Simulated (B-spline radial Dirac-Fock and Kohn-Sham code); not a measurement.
# Levels of muonic ²²⁶Ra

Nucleus: ²²⁶Ra, Gaussian distribution, rms radius 5.7211 fm (measured, Angeli and Marinova 2013).

Input of the calculation (task.json; shells as n, l, electrons):

```json
{"items": [{
  "Z": 88,
  "q": 0,
  "cfg": [[1, 0, 2], [2, 0, 2], [2, 1, 6], [3, 0, 2], [3, 1, 6], [3, 2, 10], [4, 0, 2], [4, 1, 6], [4, 2, 10], [4, 3, 14], [5, 0, 2], [5, 1, 6], [5, 2, 10], [6, 0, 2], [6, 1, 6], [7, 0, 2]],
  "A": 226,
  "rrms": 5.7211,
  "do": "muonic",
  "nuclei": [[226, 226.025408, 5.7211, "measured", "gauss"]]
}]}
```

Launch: `python xray2_run.py task.json out`

Method: the Dirac equation of a negative muon with reduced mass in the field of a spherical finite nucleus, with the Uehling potential to all orders; nuclear polarisation, deformation, hyperfine structure, self-energy, higher-order vacuum polarisation, relativistic recoil and electron screening are left out. Computed with an atomic code on a B-spline grid. For strongly deformed nuclei the low levels mix with nuclear rotations, which this model lacks.

| level | binding (keV) | point nucleus, no QED (keV) | vacuum polarisation (keV) | ⟨r⟩ (fm) |
| --- | --- | --- | --- | --- |
| 1s1/2 | 11770 | 24650 | 75.396 | 7.8 |
| 2s1/2 | 4104 | 6354 | 22.903 | 22.8 |
| 2p1/2 | 5470 | 6354 | 36.895 | 14.6 |
| 2p3/2 | 5249 | 5592 | 33.866 | 15.3 |
| 3s1/2 | 2023 | 2735 | 9.039 | 46.6 |
| 3p1/2 | 2445 | 2735 | 12.551 | 35.9 |
| 3p3/2 | 2387 | 2507 | 11.879 | 36.8 |
| 3d3/2 | 2510 | 2507 | 12.691 | 29.0 |
| 3d5/2 | 2455 | 2448 | 11.833 | 29.9 |

Question: By how much does the finite nuclear size lower the 1s binding energy?

Answer: By 12950 keV, 52.55 % of the point-nucleus value (point value plus vacuum polarisation less the binding energy). The 1s orbit has ⟨r⟩ = 7.8 fm.
